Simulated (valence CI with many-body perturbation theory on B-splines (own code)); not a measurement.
**Rg⁶⁺: E2, M1 decay**

Computed by relativistic CI+MBPT: five valence electrons over a frozen Dirac-Fock core [Rn] 5f14, a basis of 7 s, 7 p, 8 d, 6 f, 4 g, 1 h functions for each j, with the one-electron correlation potential Σ1 (screened to all orders), the two-electron term Σ2, the three-electron term Σ3, Breit, model QED; selected single and double excitations, second order for the rest, scaled by the run's own slope (own B-spline code, finite nucleus).

No measured spectrum was set against this ion. As an estimate, terms of the open shell hold to 2 to 4 % of their energy, and close levels can change places; different configurations can be misplaced against each other by 1,000 to 8,000 cm⁻¹. Core correlation moves these levels by up to 13000 cm⁻¹, and in measured spectra 5 to 20 % of such shifts remained as error; rates that hang on mixing are uncertain with them. Among the levels kept, up to 900 cm⁻¹ of a level comes from second order outside the variational space, and about a tenth of that is noise between levels of different J, which matters for small intervals. Only levels of the ground parity were solved; by the run's estimate the other parity begins above the list, which can be wrong where configurations are misplaced. The start configuration was taken from a lighter ion of the sequence.

Lines 1 to 50 of 120 in falling wavelength, among levels below 109460 cm⁻¹, chosen from the decays that carry over 1 % of a level's rate. Wavelengths and rates use the calculated energies, so an error of 2000 cm⁻¹ moves a line at 3265 nm by 65 % and its rate by three times that or more. Electric multipoles are in the length gauge, E1 and E2 with the static RPA response of the core. Weak lines are less certain than strong ones. Lines between different terms over intervals too small for the method are left out, as are lines whose strength nearly cancels. Branching is blank where the lifetime is uncertain.

Levels are named by their leading jj configuration (3d3/2^4 stands for four electrons in 3d with j = 3/2), which in mixed levels can hold well under half, so a name can repeat and another be missing. Letters in brackets count levels of one name in rising energy.

| λ vac (nm) | Upper | Lower | Type | A (s⁻¹) | Branch % |
| --- | --- | --- | --- | --- | --- |
| 4200 | (6d3/2^3 6d5/2^2) J=9/2 | (6d3/2^3 6d5/2^2) J=11/2 | M1 | 1.59e-01 | 5.0 |
| 3265 | (6d3/2^3 6d5/2^2) J=1/2 | (6d3/2^3 6d5/2^2) J=3/2 [a] | M1 | 7.37e-01 | 16.8 |
| 3129 | (6d3/2^3 6d5/2^2) J=11/2 | (6d3/2^3 6d5/2^2) J=7/2 [a] | E2 | 1.31e-07 |  |
| 1811 | (6d3/2^3 6d5/2^2) J=5/2 [b] | (6d3/2^3 6d5/2^2) J=3/2 [a] | M1 | 1.88e+00 | 2.6 |
| 1793 | (6d3/2^3 6d5/2^2) J=9/2 | (6d3/2^3 6d5/2^2) J=7/2 [a] | M1 | 2.35e+00 | 74.2 |
| 1760 | (6d3/2^2 6d5/2^3) J=13/2 | (6d3/2^2 6d5/2^3) J=11/2 | M1 | 1.24e+00 | 1.7 |
| 1587 | (6d3/2^3 6d5/2^2) J=7/2 [b] | (6d3/2^3 6d5/2^2) J=5/2 [b] | M1 | 2.18e+00 | 10.8 |
| 1212 | (6d3/2^2 6d5/2^3) J=1/2 [a] | (6d3/2^3 6d5/2^2) J=3/2 [b] | M1 | 6.28e+00 | 1.3 |
| 1137 | (6d3/2^3 6d5/2 7s) J=5/2 [a] | (6d3/2^3 6d5/2 7s) J=3/2 [a] | M1 | 1.98e+01 | 4.7 |
| 1052 | (6d3/2^2 6d5/2^3) J=5/2 [c] | (6d3/2^2 6d5/2^3) J=3/2 [a] | M1 | 1.15e+01 | 2.2 |
| 1022 | (6d3/2^2 6d5/2^3) J=1/2 [a] | (6d3/2^4 7s) J=1/2 | M1 | 1.19e+01 | 2.5 |
| 925.2 | (6d3/2^3 6d5/2^2) J=7/2 [a] | (6d3/2^3 6d5/2^2) J=5/2 [a] | M1 | 1.61e+01 | 8.3 |
| 897.2 | (6d3/2^2 6d5/2^3) J=3/2 [a] | (6d3/2^4 7s) J=1/2 | M1 | 1.16e+01 | 1.6 |
| 835.1 | (6d3/2^2 6d5/2^3) J=5/2 [b] | (6d3/2^3 6d5/2^2) J=3/2 [b] | M1 | 8.03e+00 | 1.7 |
| 833.9 | (6d3/2^3 6d5/2^2) J=7/2 [b] | (6d3/2^3 6d5/2^2) J=7/2 [a] | M1 | 5.66e+00 | 28.1 |
| 798.8 | (6d3/2^2 6d5/2^3) J=7/2 [b] | (6d3/2^2 6d5/2^3) J=7/2 [a] | M1 | 6.32e+00 | 3.6 |
| 796.1 | (6d3/2^2 6d5/2^3) J=5/2 [b] | (6d3/2^2 6d5/2^3) J=5/2 [a] | M1 | 6.25e+00 | 1.3 |
| 759.3 | (6d3/2^2 6d5/2^3) J=1/2 [b] | (6d3/2^2 6d5/2^3) J=3/2 [a] | M1 | 1.79e+01 | 2.0 |
| 728.3 | (6d3/2^2 6d5/2^3) J=3/2 [b] | (6d3/2^2 6d5/2^3) J=3/2 [a] | M1 | 3.92e+00 | 1.3 |
| 706.5 | (6d3/2^3 6d5/2^2) J=3/2 [b] | (6d3/2^3 6d5/2^2) J=5/2 [b] | M1 | 1.11e+01 | 8.9 |
| 692.4 | (6d3/2^3 6d5/2 7s) J=5/2 [a] | (6d3/2^2 6d5/2^3) J=3/2 [a] | M1 | 1.78e+01 | 4.2 |
| 663.2 | (6d3/2^4 7s) J=1/2 | (6d3/2^3 6d5/2^2) J=1/2 | M1 | 1.85e+01 | 12.7 |
| 630.9 | (6d3/2^3 6d5/2 7s) J=3/2 [a] | (6d3/2^2 6d5/2^3) J=5/2 [a] | M1 | 9.05e+00 | 1.5 |
| 618.8 | (6d3/2^2 6d5/2^3) J=9/2 [a] | (6d3/2^3 6d5/2^2) J=7/2 [b] | M1 | 3.62e+01 | 13.2 |
| 606.1 | (6d3/2^3 6d5/2^2) J=5/2 [b] | (6d3/2^3 6d5/2^2) J=5/2 [a] | M1 | 6.43e+01 | 90.5 |
| 601.9 | (6d3/2^3 6d5/2^2) J=3/2 [b] | (6d3/2^3 6d5/2^2) J=1/2 | M1 | 3.79e+00 | 3.1 |
| 595.4 | (6d3/2^3 6d5/2 7s) J=3/2 [a] | (6d3/2^4 7s) J=1/2 | M1 | 1.01e+02 | 16.2 |
| 551.2 | (6d3/2^4 7s) J=1/2 | (6d3/2^3 6d5/2^2) J=3/2 [a] | M1 | 5.55e+01 | 37.9 |
| 533.8 | (6d3/2^3 6d5/2 7s) J=5/2 [a] | (6d3/2^2 6d5/2^3) J=7/2 [a] | M1 | 1.09e+01 | 2.6 |
| 523.1 | (6d3/2^2 6d5/2^3) J=5/2 [c] | (6d3/2^3 6d5/2^2) J=3/2 [b] | M1 | 6.48e+01 | 12.2 |
| 519.3 | (6d3/2^2 6d5/2^3) J=5/2 [a] | (6d3/2^3 6d5/2^2) J=7/2 [a] | M1 | 5.66e+01 | 6.3 |
| 513.5 | (6d3/2^2 6d5/2^3) J=7/2 [a] | (6d3/2^3 6d5/2^2) J=5/2 [b] | M1 | 6.97e+01 | 17.0 |
| 510.6 | (6d3/2^2 6d5/2^3) J=7/2 [a] | (6d3/2^3 6d5/2^2) J=9/2 | M1 | 8.82e+01 | 21.5 |
| 510.1 | (6d3/2^2 6d5/2^3) J=7/2 [c] | (6d3/2^2 6d5/2^3) J=7/2 [a] | M1 | 4.74e+00 | 1.3 |
| 508.2 | (6d3/2^3 6d5/2^2) J=3/2 [b] | (6d3/2^3 6d5/2^2) J=3/2 [a] | M1 | 1.20e+01 | 9.7 |
| 504.4 | (6d3/2^3 6d5/2^2) J=5/2 [a] | (6d3/2^4 6d5/2) J=5/2 | M1 | 3.03e+02 | 100.0 |
| 504.4 | (6d3/2^2 6d5/2^3) J=5/2 [b] | (6d3/2^3 6d5/2^2) J=7/2 [b] | M1 | 3.69e+01 | 8.0 |
| 442.3 | (6d3/2^2 6d5/2^3) J=11/2 | (6d3/2^3 6d5/2^2) J=9/2 | M1 | 4.83e+01 | 15.4 |
| 438.6 | (6d3/2^3 6d5/2^2) J=7/2 [b] | (6d3/2^3 6d5/2^2) J=5/2 [a] | M1 | 6.40e-01 | 3.2 |
| 420.8 | (6d3/2^2 6d5/2^3) J=3/2 [a] | (6d3/2^3 6d5/2^2) J=5/2 [b] | M1 | 8.37e+01 | 11.3 |
| 417.9 | (6d3/2^2 6d5/2^3) J=3/2 [b] | (6d3/2^2 6d5/2^3) J=5/2 [a] | M1 | 1.23e+01 | 4.1 |
| 415.7 | (6d3/2^3 6d5/2 7s) J=5/2 [a] | (6d3/2^3 6d5/2^2) J=3/2 [b] | M1 | 2.94e+01 | 6.9 |
| 411.3 | (6d3/2^2 6d5/2^3) J=1/2 [b] | (6d3/2^4 7s) J=1/2 | M1 | 2.28e+01 | 2.6 |
| 405.8 | (6d3/2^3 6d5/2 7s) J=5/2 [a] | (6d3/2^2 6d5/2^3) J=5/2 [a] | M1 | 1.19e+01 | 2.8 |
| 402.2 | (6d3/2^2 6d5/2^3) J=1/2 [a] | (6d3/2^3 6d5/2^2) J=1/2 | M1 | 2.01e+02 | 42.2 |
| 402.0 | (6d3/2^2 6d5/2^3) J=3/2 [b] | (6d3/2^4 7s) J=1/2 | M1 | 9.27e+00 | 3.1 |
| 400.7 | (6d3/2^2 6d5/2^3) J=9/2 [a] | (6d3/2^3 6d5/2^2) J=11/2 | M1 | 9.06e+01 | 33.0 |
| 400.1 | (6d3/2^2 6d5/2^3) J=11/2 | (6d3/2^3 6d5/2^2) J=11/2 | M1 | 2.65e+02 | 84.6 |
| 397.4 | (6d3/2^2 6d5/2^3) J=7/2 [a] | (6d3/2^3 6d5/2^2) J=7/2 [a] | M1 | 1.42e+02 | 34.7 |
| 392.0 | (6d3/2^2 6d5/2^3) J=7/2 [c] | (6d3/2^2 6d5/2^3) J=5/2 [a] | M1 | 4.73e+00 | 1.3 |

The run behind this took 11 min (wall time) on one thread of Intel Xeon at 2.3 GHz. The host was shared, so the time is rough.
